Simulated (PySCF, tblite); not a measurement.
Isomers of C6H7ClO2Si, one GFN2-xTB conformer each. Single-point energies are computed at PBE0/pcSseg-1 (PySCF, gas phase, no added dispersion term), electronic only.

| SMILES | GFN2-xTB relative energy (kJ/mol) |
| --- | --- |
| [SiH3]OC1=COC=C/C1=C/Cl | 0.0 |
| Cc1oc(C(=O)Cl)cc1[SiH3] | 48.2 |

Conformers: `[SiH3:1][O:2][C:3]1=[CH:4][O:5][CH:6]=[CH:7]/[C:8]1=[CH:9]/[Cl:10]` with Si1–O2–C3–C4 -2°; `[CH3:1][c:2]1[o:3][c:4]([C:5](=[O:6])[Cl:7])[cH:8][c:9]1[SiH3:10]` with O3–C4–C5–O6 -179°.

Question: What does PBE0/pcSseg-1 give for the same structures?

Answer: 
```
                 SMILES  PBE0/pcSseg-1 E (Eh)  PBE0/pcSseg-1 (kJ/mol)  GFN2-xTB (kJ/mol)  point group
Cc1oc(C(=O)Cl)cc1[SiH3]           -1132.20397                     0.0               48.2            –
[SiH3]OC1=COC=C/C1=C/Cl           -1132.16662                    98.1                0.0            –
```

GFN2-xTB puts [SiH3]OC1=COC=C/C1=C/Cl lowest instead. As drawn, the lower has an aromatic ring, a C=O bond and an Si–C bond, which the higher lacks; the higher has an Si–O bond and a C=C bond outside aromatic rings, which the lower lacks.

Question: Which frontier levels, dipoles and rotational constants go with these structures?

Answer: 
```tsv
SMILES	HOMO (eV, PBE0/pcSseg-1)	LUMO (eV)	dipole (D)	A, B, C (MHz)
Cc1oc(C(=O)Cl)cc1[SiH3]	-7.30	-2.02	5.14	2133, 525.0, 424.5
[SiH3]OC1=COC=C/C1=C/Cl	-5.62	-0.66	1.97	1161, 883.5, 504.5
```

Question: What happens when harmonic zero-point energies from GFN2-xTB frequencies are added?

Answer: 
| SMILES | ZPE (kJ/mol) | electronic (kJ/mol) | with ZPE (kJ/mol) |
| --- | --- | --- | --- |
| Cc1oc(C(=O)Cl)cc1[SiH3] | 286.8 | 0.0 | 0.0 |
| [SiH3]OC1=COC=C/C1=C/Cl | 287.9 | 98.1 | 99.1 |

The zero-point energies span 1.1 kJ/mol. The order is unchanged.

Wall times with 17 atoms in the input: PBE0/pcSseg-1 NMR shielding in PySCF (2 runs), 49 to 58 s each. They ran on one thread of Arm Neoverse V1 or Arm Neoverse V2. The times give a sense of scale. The hosts were shared with other jobs, which can slow a run.
